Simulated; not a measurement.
Problem. Lr, configuration [Rn] 5f14 7s2 7p1. Calculated with a radial shooting solver on a logarithmic mesh with Libxc functionals: scalar-relativistic Kohn-Sham, LDA (Slater exchange, VWN5 correlation), spin-polarised, spherical densities, finite nucleus; open shells are filled with parallel spins first (spin-orbit coupling, left out, can overturn this in heavy ions); Fermi nuclear charge, rms radius 5.95 fm (estimated from 0.836 A^(1/3) + 0.57 fm); hard spherical wall at 5 bohr. Some entries of the table are withheld. Estimate them.

orbital,occ.,eigenvalue (eV),r(max) (bohr)
1s up,1,-153635.1,0.006499
1s down,1,-153635.1,0.006499
2s up,1,-30060.61,0.04018
2s down,1,-30060.61,0.04018
2p up,3,-23822.62,0.03567
2p down,3,-23822.61,0.03567
3s up,1,-7850.972,0.1148
3s down,1,-7850.966,0.1148
3p up,3,-6162.129,0.1206
3p down,3,-6162.122,0.1206
3d up,5,-4945.218,0.09920
3d down,5,-4945.212,0.09920
4s up,1,-2123.131,0.2544
4s down,1,-2123.121,0.2544
4p up,3,-1574.182,0.2779
4p down,3,-1574.172,0.2779
4d up,5,-1110.710,0.2803
4d down,5,-1110.699,0.2803
4f up,7,-650.7880,0.2383
4f down,7,-650.7778,0.2383
5s up,1,-495.2631,0.5139
5s down,1,-495.2453,0.5139
5p up,3,-316.8487,0.5786
5p down,3,-316.8308,0.5786
5d up,5,-155.5762,0.6429
5d down,5,-155.5511,0.6429
6s up,1,-68.5627,1.071
6s down,1,-68.4856,1.070
6p up,3,-27.8582,1.317
6p down,3,-27.7478,1.317
5f up,7,-9.5073,0.7633
5f down,7,-9.4496,0.7632
7s up,1,(1),2.733
7s down,1,(2),2.709
6d up,0,1.4254,2.047
6d down,0,1.8227,2.017
7p up,1,6.5571,3.260
7p down,0,7.2615,3.251
6f up,0,(3),3.342
6f down,0,(4),3.334

Solution. 
(1) 7s up eigenvalue (eV): -2.0202
(2) 7s down eigenvalue (eV): -1.4262
(3) 6f up eigenvalue (eV): 17.3622
(4) 6f down eigenvalue (eV): 18.0703

The run behind this needed 0.43 s (wall time) on one thread (processor not recorded).
